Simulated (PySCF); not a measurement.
Isomers of C5H8N2OS, mass 144.036 u with the commonest isotopes. Level of theory: PBE0/def2-SVPD in PySCF (dipole) on a GFN2-xTB geometry, gas phase. One conformer each, none proved a minimum here; rigid rotors.

Question: Order these by out-of-plane moment Σ m c² = (Ia + Ib − Ic)/2, largest first.
A. `[CH3:1][CH:2]([CH3:3])[O:4][c:5]1[cH:6][n:7][s:8][n:9]1` with C1–C2–O4–C5 -78°, C2–O4–C5–C6 180°
B. `[CH3:1][CH2:2][c:3]1[n:4][s:5][n:6][c:7]1[CH2:8][OH:9]` with C1–C2–C3–N4 95°, N6–C7–C8–O9 -19°, C7–C8–O9–H 29°
C. `[CH3:1][CH2:2][O:3][CH2:4][c:5]1[n:6][cH:7][s:8][n:9]1` with C1–C2–O3–C4 177°, C2–O3–C4–C5 -75°, O3–C4–C5–N6 -108°
D. `[CH3:1][O:2][CH2:3][CH2:4][c:5]1[n:6][cH:7][n:8][s:9]1` with C1–O2–C3–C4 171°, O2–C3–C4–C5 -60°, C3–C4–C5–N6 -145°

Answer: C (34.15 u·Å²), A (30.79 u·Å²), B (23.87 u·Å²), D (12.68 u·Å²).

Question: Order these by rotational constant A, smallest first.
A. `[CH3:1][CH2:2][c:3]1[n:4][s:5][n:6][c:7]1[CH2:8][OH:9]` with C1–C2–C3–N4 95°, N6–C7–C8–O9 -19°, C7–C8–O9–H 29°
B. `[CH3:1][CH2:2][O:3][CH2:4][c:5]1[n:6][cH:7][s:8][n:9]1` with C1–C2–O3–C4 177°, C2–O3–C4–C5 -75°, O3–C4–C5–N6 -108°
C. `[CH3:1][CH:2]([CH3:3])[O:4][c:5]1[cH:6][n:7][s:8][n:9]1` with C1–C2–O4–C5 -78°, C2–O4–C5–C6 180°

Answer: A (1497 MHz), B (3085 MHz), C (3733 MHz).

Question: Order these by dipole moment, largest first.
A. `[CH3:1][CH:2]([CH3:3])[O:4][c:5]1[cH:6][n:7][s:8][n:9]1` with C1–C2–O4–C5 -78°, C2–O4–C5–C6 180°
B. `[CH3:1][O:2][CH2:3][CH2:4][c:5]1[n:6][cH:7][n:8][s:9]1` with C1–O2–C3–C4 171°, O2–C3–C4–C5 -60°, C3–C4–C5–N6 -145°
C. `[CH3:1][CH2:2][O:3][CH2:4][c:5]1[n:6][cH:7][s:8][n:9]1` with C1–C2–O3–C4 177°, C2–O3–C4–C5 -75°, O3–C4–C5–N6 -108°
D. `[CH3:1][CH2:2][c:3]1[n:4][s:5][n:6][c:7]1[CH2:8][OH:9]` with C1–C2–C3–N4 95°, N6–C7–C8–O9 -19°, C7–C8–O9–H 29°

Answer: B (3.78 D), A (2.28 D), D (2.01 D), C (1.81 D).

```tsv
SMILES	point group	Ia (u·Å²)	Ib (u·Å²)	Ic (u·Å²)	κ	μa (D)	μb (D)	μc (D)
CCOCc1ncsn1	C1	163.80	636.62	732.13	-0.91	1.60	0.80	0.30
CCc1nsnc1CO	C1	337.67	349.01	638.94	0.86	1.78	0.39	0.86
COCCc1ncns1	C1	162.82	491.39	628.86	-0.80	3.52	1.19	0.65
CC(C)Oc1cnsn1	C1	135.38	627.01	700.82	-0.94	2.28	0.14	0.07
```

Cost: 4 timed runs behind this (TDDFT PBE0/def2-SVPD; inputs of 17 atoms) took 56 to 91 s of wall time each, on one thread of various Arm Neoverse and Intel Xeon processors. The hosts were shared, so the times are rough.
